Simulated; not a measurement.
C3H7AlS. The species carries charge 0 and has multiplicity 1. The bonds changed during the relaxation, so this is another structure than the one it started from. Geometry: relaxed with PBE0-D4/def2-TZVP. It is one conformer, not always the lowest.

```xyz
12

C     1.075    1.160   -0.066
C     0.726   -0.231   -0.328
C    -0.109   -0.981    0.444
Al   -0.906    1.297   -0.366
S    -0.791   -2.500   -0.118
H     1.254    1.411    0.979
H     1.808    1.584   -0.741
H     0.953   -0.623   -1.318
H    -0.354   -0.676    1.458
H    -1.508    1.249   -1.828
H    -1.734    1.561    0.955
H    -0.412   -3.253    0.929
```

Question: What is the dipole moment at PBE/def2-TZVPP? (Best estimate.)

Answer: the program gave: 1.86 D, with components (1.62, -0.15, 0.90) D in this frame, pointing from negative to positive charge.

Question: And with r2SCAN, B3LYP, ωB97M-V? (Estimate.)

Answer: The calculation gave: r2SCAN 1.94 D, B3LYP 1.84 D, ωB97M-V 1.85 D.

Question: Give the Mulliken charges with PBE, ωB97M-V, B3LYP in def2-TZVPP. (Estimate.)

Answer: Computed: 
| atom | PBE | ωB97M-V | B3LYP |
| --- | --- | --- | --- |
| C1 | -0.28 | -0.40 | -0.32 |
| C2 | -0.05 | -0.06 | -0.05 |
| C3 | -0.12 | -0.19 | -0.16 |
| Al4 | 0.32 | 0.37 | 0.41 |
| S5 | -0.14 | -0.10 | -0.12 |
| H6 | 0.09 | 0.12 | 0.09 |
| H7 | 0.09 | 0.11 | 0.09 |
| H8 | 0.10 | 0.12 | 0.11 |
| H9 | 0.14 | 0.16 | 0.15 |
| H10 | -0.13 | -0.12 | -0.15 |
| H11 | -0.12 | -0.12 | -0.15 |
| H12 | 0.11 | 0.11 | 0.10 |

B3LYP here is the variant with VWN-RPA as its local correlation; programs differ in this.

Wall times of runs on this molecule (12 atoms): PBE0-D4/def2-TZVPP single point, 3 s; wB97M-V/def2-TZVPP single point, 13 s; PBE0-D4/def2-TZVP relaxation, 53 s. They ran on 4 threads of Arm Neoverse V2. The hosts were shared with other jobs. The program was a development build.
